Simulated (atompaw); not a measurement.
# zirconium PAW (atompaw): all-electron and pseudo phase curves

```json
{"Element": "zirconium", "Generator": "atompaw 4.2.0.5", "Type": "PAW", "Functional": "PBE", "Relativity": "scalar-relativistic", "Frozen core": "[Ar] 3d10", "Valence charge": "12", "Reference configuration": "4s2 4p6 4d2 5s2 5p0", "Partial waves": "4s (bound): rc 1.80 bohr; 5s (bound): rc 1.78 bohr; 4p (bound): rc 2.20 bohr; 5p (bound, empty): rc 1.95 bohr; 4d (bound): rc 3.00 bohr; 4d channel at 2.95 Ry: rc 3.00 bohr", "Local potential": "troulliermartins scheme with l = 3 at 1 Ry, radius 2.40 bohr", "Core correction": "smooth core density matched at 2.65 bohr", "Augmentation charge": "gaussian compensation charge, radius 2.85 bohr; PAW radius 3.00 bohr; waves and projectors: custom polynom2 7 10 vanderbiltortho"}
```

The phase is arctan(r·u′/u) with u = r·R(r), unwrapped; energies in Ry, scanned from -6 to 5 Ry. A pole is an energy at which the radial function vanishes at the test radius. The pseudo phase is shifted by a multiple of π to meet the all-electron one at the reference energy, and phase errors are pseudo minus all-electron; the curves can meet again beyond the range given. Levels narrower than the energy grid can be missing from the lists of poles.

For each channel, where are the poles, and over which energies does the pseudopotential scatter like the atom?

| channel | radius (bohr) | reference energy (Ry) | poles, all-electron | poles, pseudo | unbroken range about the reference energy with phases within 0.05 rad | phase error 1 Ry above the reference energy (rad) |
| --- | --- | --- | --- | --- | --- | --- |
| s | 3.02 | -0.33 | -3.98, 1.67 | -3.98, 1.69 | below 4.0 | +0.001 |
| p | 3.02 | -0.11 | -2.33, 2.66 | -2.33, 2.32, 3.05 | below 2.3 | +0.002 |
| d | 3.02 | -0.26 | 0.13, 4.54 | 0.15, 4.71 | below 1.3 | +0.024 |

Phases in the d channel:

| E (Ry) | all-electron | pseudo |
| --- | --- | --- |
| -6.00 | 1.434 | 1.439 |
| -5.52 | 1.428 | 1.433 |
| -5.04 | 1.421 | 1.427 |
| -4.56 | 1.413 | 1.419 |
| -4.08 | 1.404 | 1.410 |
| -3.60 | 1.392 | 1.399 |
| -3.12 | 1.378 | 1.386 |
| -2.64 | 1.359 | 1.368 |
| -2.16 | 1.333 | 1.344 |
| -1.68 | 1.294 | 1.306 |
| -1.20 | 1.219 | 1.234 |
| -0.72 | 0.989 | 1.011 |
| -0.24 | -1.002 | -1.002 |
| 0.24 | -1.627 | -1.613 |
| 0.72 | -1.789 | -1.766 |
| 1.20 | -1.963 | -1.923 |
| 1.68 | -2.380 | -2.291 |
| 2.16 | -3.637 | -3.561 |
| 2.64 | -4.315 | -4.312 |
| 3.12 | -4.517 | -4.517 |
| 3.60 | -4.612 | -4.608 |
| 4.08 | -4.670 | -4.663 |
| 4.56 | -4.714 | -4.702 |

Cost: the atompaw run behind this took 6.8 s (wall time) on one thread (processor not recorded).
